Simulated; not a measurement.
Calculated with an electronic-structure code (gas phase, PBE0-D4/def2-TZVP geometries, no zero-point term in ΔE). CCSD(T)/CBS adds triple-zeta CCSD(T) − MP2 to the extrapolated MP2 energy (def2 sets, frozen cores). Functionals use def2-TZVPP. For Br outer-core shells are correlated without core-valence functions, which leaves a few kJ/mol of doubt a bond. Scalar relativity is left out up to krypton. Each species was taken in one conformer, which may not be the lowest.

Reaction (formal exchange of groups at the Si–C bond): `CC(F)[SiH3]` + `CO[SiH](O)Br` → `O[SiH](Br)O[SiH3]` + `CC(C)F`

`CC(F)[SiH3]`:

Cartesian coordinates in Å:
```
C -0.508 0.564 -1.202
C -0.040 -0.589 -0.347
F 1.076 -1.183 -0.955
Si 0.456 -0.100 1.422
H 0.255 1.343 -1.264
H -0.736 0.222 -2.214
H -1.414 1.004 -0.776
H -0.818 -1.362 -0.308
H -0.737 0.456 2.116
H 1.520 0.936 1.367
H 0.946 -1.290 2.162
```

`CO[SiH](O)Br`:

Z-matrix (Å, degrees):
```
C
O 1 1.412
H 1 1.090 2 107.9
H 1 1.095 2 111.2 3 119.1
H 1 1.094 2 111.1 3 -119.4
Si 2 1.622 1 126.7 3 177.5
Br 6 2.230 2 108.1 1 -51.7
O 6 1.621 2 109.4 1 -172.8
H 6 1.472 2 113.4 1 67.6
H 8 0.959 6 118.5 2 58.9
```

`O[SiH](Br)O[SiH3]`:

Cartesian coordinates in Å:
```
O -0.428 -2.343 -0.681
Si 0.576 -1.072 -0.579
Br 0.510 0.097 -2.474
O 0.184 -0.068 0.624
Si -0.261 1.465 1.023
H -1.325 -2.208 -0.990
H 1.926 -1.613 -0.382
H -1.591 1.772 0.441
H 0.741 2.436 0.518
H -0.333 1.532 2.501
```

`CC(C)F`:

Cartesian coordinates in Å:
```
C -1.277 -0.097 -0.130
C 0.176 -0.151 -0.529
C 1.130 0.154 0.599
F 0.386 0.785 -1.544
H -1.919 -0.278 -0.994
H -1.492 -0.857 0.624
H -1.521 0.883 0.287
H 0.410 -1.128 -0.968
H 0.914 1.136 1.024
H 2.161 0.147 0.242
H 1.033 -0.594 1.389
```

```csv
level,ΔE (kJ/mol)
PBE,-180.0
r2SCAN,-197.2
```

(1) What does CCSD(T)/CBS give? (Best estimate.)

Largest T1 diagnostic among the species: 0.011.

## Answers

(1) Computed: -203.6 kJ/mol. The listed levels differ from it by 23.6, 6.4 kJ/mol.

In def2-TZVPP, CCSD(T) changes the Hartree–Fock value by +13.5 kJ/mol (the triples alone add +2.7 kJ/mol) and MP2 changes it by +5.6 kJ/mol. From PBE to PBE0 (25 % exact exchange), in def2-TZVPP and without D4, ΔE moves by −10.6 kJ/mol.

CCSD(T)/CBS has its own doubt, a few kJ/mol and more with outer-core shells, so smaller differences from it don't rank the levels.

Wall-clock times of runs on species here (10 to 11 atoms): PBE0-D4/def2-TZVPP single point (4 runs), 2.5 to 5.5 s each on 2 to 4 threads; PBE0-D4/def2-TZVP relaxation (4 runs), 16 s to 4.5 min each on 2 to 4 threads, plus one NVIDIA H100 GPU for one of the runs; CCSD(T)/def2-TZVPP single point (4 runs), 13 s to 7.9 min each on 2 to 4 threads, plus one NVIDIA H100 GPU for one of the runs; PBE0-D4/def2-TZVP vibrational analysis (3 runs), 2 to 3.2 min each on 2 to 4 threads. They ran on various AMD EPYC and Arm Neoverse processors (where recorded). Some hosts and some GPUs were shared with other jobs. The program was a development build.
